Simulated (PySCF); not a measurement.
## Computed structure and properties of [Pb(mal)]+

System: [Pb(mal)]+ (singlet); start: template (C2v). Method: PySCF 2.14.0, RKS PBE0, Pb def2-SVP with ECP60, O def2-SVP, C def2-SVP, H def2-SVP; non-relativistic Hamiltonian with scalar-relativistic core potentials where named; density fitting; no spin-orbit coupling.

Input of the relaxation:

```python
mol = gto.M(atom='''
Pb     0.00000     0.00000    -0.72081
O      1.40000    -0.00000     1.26539
O     -1.40000     0.00000     1.26539
C      1.24000    -0.00000     2.52539
C     -1.24000     0.00000     2.52539
C      0.00000     0.00000     3.18539
H      2.17000    -0.00000     3.12539
H     -2.17000     0.00000     3.12539
H      0.00000     0.00000     4.26539''',
    basis={'Pb': 'def2-SVP', 'O': 'def2-SVP', 'C': 'def2-SVP', 'H': 'def2-SVP'},
    ecp={'Pb': 'def2-SVP'},
    charge=1, spin=0)
mf = dft.RKS(mol, xc='PBE0')
mf.grids.atom_grid = (50, 194)
mf = mf.density_fit()  # fitting sets: Pb def2-universal-JKFIT, O def2-universal-JKFIT, C def2-universal-JKFIT, H def2-universal-JKFIT
mf.conv_tol = 1e-08; mf.max_cycle = 55
mf.kernel(dm0)  # dm0: converged density of the start geometry
# quasi-Newton relaxation in Cartesian coordinates to a largest gradient under 0.00045 Eh/bohr, steps kept in the point group
```

Run from Python with OMP_NUM_THREADS=2; the lines above give its settings. Where DIIS fails, smearing, a level shift and second-order steps follow.
It took 23 s on 2 threads of Intel(R) Xeon(R) 6975P-C (Granite Rapids), on a shared host, from the converged density of the start.

Course of the relaxation:

| step | energy above end (eV) | largest force component within the symmetry (eV/Å) |
| --- | --- | --- |
| 0 | 0.6303 | 3.371 |
| 1 | 0.1696 | 2.041 |
| 2 | 0.0435 | 1.234 |
| 3 | 0.0025 | 0.208 |
| 4 | 0.0004 | 0.032 |
| 5 | 0.0001 | 0.014 |
| 6 | 0.0000 | 0.009 |

Relaxed geometry (C2v):

```xyz
9

Pb    0.0000    0.0000   -0.4366
O     1.4475    0.0000    1.2267
O    -1.4475    0.0000    1.2267
C     1.2373    0.0000    2.4869
C    -1.2373    0.0000    2.4869
C     0.0000    0.0000    3.1336
H     2.1499    0.0000    3.1068
H    -2.1499    0.0000    3.1068
H     0.0000    0.0000    4.2245
```

| contact | Å |
| --- | --- |
| Pb1–O2 (mal) | 2.205 |

On the finer grid (75, 302):

| Quantity | Value |
| --- | --- |
| HOMO | -12.01 eV |
| LUMO | -7.71 eV |
| Dipole about the centre of mass | 1.70 D |
| Set of Mulliken populations of Pb1 outside the core potential | s 3.95, p 6.77, d 10.09 |
| D3(BJ) dispersion energy (not in the energies) | -0.212 eV |

| atom | Mulliken (e) | Löwdin (e) | spin (e) |
| --- | --- | --- | --- |
| Pb1 | 1.20 | 1.01 | 0.00 |
| O2 | -0.42 | -0.19 | 0.00 |
| O3 | -0.42 | -0.19 | 0.00 |
| C4 | 0.26 | 0.17 | 0.00 |
| C5 | 0.26 | 0.17 | 0.00 |
| C6 | -0.18 | -0.16 | 0.00 |
| H7 | 0.11 | 0.06 | 0.00 |
| H8 | 0.11 | 0.06 | 0.00 |
| H9 | 0.10 | 0.07 | 0.00 |

On the grid (50, 194), as all that follows. Harmonic modes: a minimum; lowest 155 cm⁻¹ (negative: unstable), highest 3252 cm⁻¹, zero-point energy 1.573 eV.

Taking off one mal (charge -1, singlet; the rest: singlet) in vacuum, both parts rigid, costs 16.14 eV; the small basis without counterpoise inflates it. Most of it is the attraction of opposite charges; other ways to part are cheaper, and one spin state was tried for the rest.

Rigid scan of mal along the line from its metal:

```csv
distance to the donors' midpoint (Å),energy (eV)
1.36,0.998
1.46,0.409
1.56,0.094
1.66,0.000
1.76,0.079
1.86,0.286
2.06,0.935
2.36,2.118
2.76,3.542
3.26,4.739
```

One start shape was tried, so this needn't be the lowest isomer.
